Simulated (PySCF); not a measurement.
C2H7GeNO (SMILES C[N](C)[Ge][OH]), singlet, geometry from GFN2-xTB; PySCF with CASSCF(4,6)/STO-3G.

This input is right and runs as meant.

PySCF was given this input:
```python
from pyscf import gto, scf, mcscf
import numpy

mol = gto.Mole()
mol.atom = '''
    Ge    0.02042964    0.62844520    0.66966333
    O     0.84236598    1.58649269   -0.61592341
    H     1.12523944    2.47374397   -0.41139984
    N    -0.23290906   -0.87346429   -0.33425422
    C    -0.88875430   -2.02267271    0.24507778
    C     0.14795195   -1.09788505   -1.70551429
    H    -1.80164009   -2.27610780   -0.30652776
    H    -0.23219736   -2.90051607    0.23156835
    H    -1.15604826   -1.80244754    1.28023294
    H     0.84267383   -1.94158677   -1.78765941
    H    -0.72841373   -1.31652410   -2.32631947
    H     0.63288742   -0.20115319   -2.07933534
'''
mol.basis = 'sto-3g'
mol.verbose = 4
mol.build()

mf = scf.RHF(mol)
mf.kernel()
mc = mcscf.CASSCF(mf, 6, 4)
mc.fix_spin_(ss=0.0)
mc.kernel()
occ = numpy.linalg.eigvalsh(mc.fcisolver.make_rdm1(mc.ci, mc.ncas, mc.nelecas))[::-1]
ss = mc.fcisolver.spin_square(mc.ci, mc.ncas, mc.nelecas)[0]
print('natural occupations', occ.round(4), ' <S^2>', round(ss, 4))
```

It converges to -2258.26614 Eh.

Edit:
```diff
 mf.kernel()
-mc = mcscf.CASSCF(mf, 6, 4)
+mc = mcscf.CASSCF(mf, 46, 4)
 mc.fix_spin_(ss=0.0)
```

Question: Predict the outcome of the edited job.

Answer: The active space reaches past the basis. The run stops with an error: `AssertionError`.

Edit:
```diff
 mf.kernel()
-mc = mcscf.CASSCF(mf, 6, 4)
+mc = mcscf.CASSCF(mf, 6, 5)
 mc.fix_spin_(ss=0.0)
```

Question: What does the program do after this edit?

Answer: The active electrons leave an odd number for the core. The run stops with an error: `AssertionError`.
